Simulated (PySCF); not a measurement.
Ga(F)2(vinyl) (C₂H₃F₂Ga), SMILES [Ga]([F])([F])[CH]=C. Atoms are numbered in the order given.

```xyz
8

Ga     0.0421    -0.3199     0.0000
F      0.9727    -1.8039     0.0000
F     -1.6886    -0.6084     0.0000
C      0.7572     1.4717     0.0000
C     -0.0675     2.5318     0.0000
H      1.8422     1.6229     0.0000
H      0.3142     3.5598     0.0000
H     -1.1571     2.4230     0.0000
```
Charge 0, spin multiplicity 1.

Coordinates come from a TPSSh-D3(BJ)/def2-SVP optimisation. The structure was generated by enumeration; whether it is a known compound was not checked. The values are those of a single conformer.

Two levels are set side by side: PBE/pcSseg-1 (PySCF) and B3LYP/pcSseg-1 (PySCF). GIAO shifts against CFCl3 (¹⁹F), TMS (¹H), TMS (¹³C) at the same level; non-relativistic, no solvent, atoms listed together averaged. Differences are taken from unrounded values.

| quantity | B3LYP | PBE | PBE minus B3LYP |
|---|---|---|---|
| δ(¹³C) of C4 (ppm) | 137.4 | 137.3 | -0.1 |
| δ(¹³C) of C5 (ppm) | 160.3 | 157.9 | -2.4 |
| δ(¹H) of H6 (ppm) | 6.41 | 6.52 | 0.11 |

On these quantities the two levels nearly agree.

Rough cost on one machine, each run with all the roots and properties that it gave: B3LYP against PBE within a factor of 2.
